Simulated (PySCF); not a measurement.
Here is a job for PySCF.
```python
from pyscf import gto, scf, mcscf
import numpy

mol = gto.M(
    atom='''
C    -0.001662    0.754022   -0.000887
C     1.288373    1.021459   -0.013454
Cl   -0.624479   -0.849898    0.006946
H    -0.773014    1.508554    0.005532
H     2.034912    0.246855   -0.019613
H     1.633983    2.039976   -0.017955
''',
    basis='6-31g',
    charge=0,
    spin=0,
    verbose=4,
)

mf = scf.RHF(mol)
mf.kernel()
mc = mcscf.CASSCF(mf, 3, 2)
mc.fix_spin_(ss=0.0)
mc.kernel()
occ = numpy.linalg.eigvalsh(mc.fcisolver.make_rdm1(mc.ci, mc.ncas, mc.nelecas))[::-1]
ss = mc.fcisolver.spin_square(mc.ci, mc.ncas, mc.nelecas)[0]
print('natural occupations', occ.round(4), ' <S^2>', round(ss, 4))
```

**Question.** What is the computed natural occupations of the active orbitals (CASSCF(2,3)/6-31G in PySCF)?

**Answer.** 1.91, 0.09, 0.00

**Question.** What SCF-reference HOMO-LUMO gap does CASSCF(2,3)/6-31G give?

**Answer.** 14.34 eV

**Question.** What is the computed SCF-reference HOMO energy (CASSCF(2,3)/6-31G)?

**Answer.** -10.17 eV

**Question.** What is the computed nuclear repulsion energy (CASSCF(2,3)/6-31G)?

**Answer.** 89.4439 Eh

**Question.** Estimate the SCF-reference dipole moment that CASSCF(2,3)/6-31G returns for this input.

**Answer.** 2.11 D
